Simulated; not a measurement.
Reaction (substitution at a C–Si bond): `ClC[SiH2][SeH]` + H₂Te → `ClC[TeH]` + `[SiH3][SeH]`

Isolated molecules relaxed with PBE0-D4/def2-TZVP; ΔE leaves out vibrations. CBS: MP2 limit from def2 TZ/QZ plus the TZ coupled-cluster correction, frozen cores. DFT in def2-TZVPP. def2 core potentials past Kr. For Se, Te outer-core shells are correlated without core-valence functions, which leaves a few kJ/mol of doubt a bond. Scalar relativity is left out up to krypton. Each species was taken in one conformer, which may not be the lowest.

| level | ΔE (kcal/mol) | difference from CCSD(T)/CBS |
| --- | --- | --- |
| PBE-D4 | 10.8 | 0.8 |
| PBE0-D4 | 11.5 | 1.5 |
| ωB97X-V | 11.2 | 1.2 |
| B2PLYP | 10.4 | 0.4 |
| PBE | 10.5 | 0.5 |
| PBE0 | 11.2 | 1.2 |
| CCSD/def2-TZVPP | 11.2 | 1.2 |
| CCSD(T)/def2-TZVPP | 11.0 | 1.0 |
| HF/def2-QZVPP | 11.2 | 1.2 |
| MP2/def2-QZVPP | 9.7 | -0.3 |
| CCSD(T)/CBS | 10.0 | 0 |

Largest T1 diagnostic among the species: 0.010.

CCSD(T)/CBS has its own doubt, a few kJ/mol and more with outer-core shells, so smaller differences from it don't rank the levels.

Wall times of runs on species here (3 to 9 atoms): PBE-D4/def2-TZVPP single point (4 runs), 0.3 to 2.4 s each on 2 to 4 threads; PBE0-D4/def2-TZVP vibrational analysis (3 runs), 1.5 to 71 s each on 2 threads. The processor was Arm Neoverse V1 (where recorded). Some hosts were shared, and the program was a development build.
